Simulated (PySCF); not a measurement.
Species: decaborane(14), B10H14, charge 0, multiplicity 1, gas phase. Level: ωB97X-D3(BJ)/def2-SVP // B3LYP-D3(BJ)/def2-SVP (PySCF).  1 Ha = 27.2114 eV.

```json
[
 {"charge state": "parent", "geometry": "parent", "total energy (Ha)": "-257.07092"},
 {"charge state": "ion", "geometry": "parent", "total energy (Ha)": "-257.11039"},
 {"charge state": "ion", "geometry": "ion", "total energy (Ha)": "-257.13050"},
 {"charge state": "parent", "geometry": "ion", "total energy (Ha)": "-257.05273"}
]
```

The ion has one electron more. Take an electronic coupling of 5 meV between two like neighbours (an assumed value) and 200 K.

### Question
Work out the inner reorganisation energy for electron transfer by the four-point rule, the barrier, and the Marcus rate of self-exchange.

### Answer
Relaxation of the ion: E(ion at parent) − E(ion at ion) = 547 meV. Relaxation of the parent: E(parent at ion) − E(parent at parent) = 495 meV. λ = 1042 meV, barrier λ/4 = 260 meV. With kT = 17.2 meV and ħ = 6.582 × 10⁻¹⁶ eV·s, k = (2π/ħ) t² (4πλkT)^(−1/2) exp(−λ/4kT) = 1.4 × 10^5 s⁻¹. The outer (medium) part of λ and nuclear tunnelling are left out. The geometries come from the level after //, so the two parts are single-point differences.
